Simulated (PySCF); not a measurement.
Fine-structure interval along the 5-electron series

Calculated with PySCF 2.14 and a two-component X2C-1e Hamiltonian (Gaussian nucleus, no Breit or QED terms), each ion in its own even-tempered basis scaled to its charge; GMP2 freezes nothing and drops the highest virtual spinors. Values in cm⁻¹.

```
  ion  configuration  GHF (screened spin-orbit)  GMP2 (screened spin-orbit)  GHF (bare spin-orbit)
Ra⁸³⁺   [He] 2s2 2p1                   26724000                    26700000               27466000
Th⁸⁵⁺   [He] 2s2 2p1                   29785000                    29759000               30602000
```

Task: Fill in the row of Ac⁸⁴⁺.

Result: configuration: [He] 2s2 2p1; GHF (screened spin-orbit): 28219000; GMP2 (screened spin-orbit): 28194000; GHF (bare spin-orbit): 28998000.
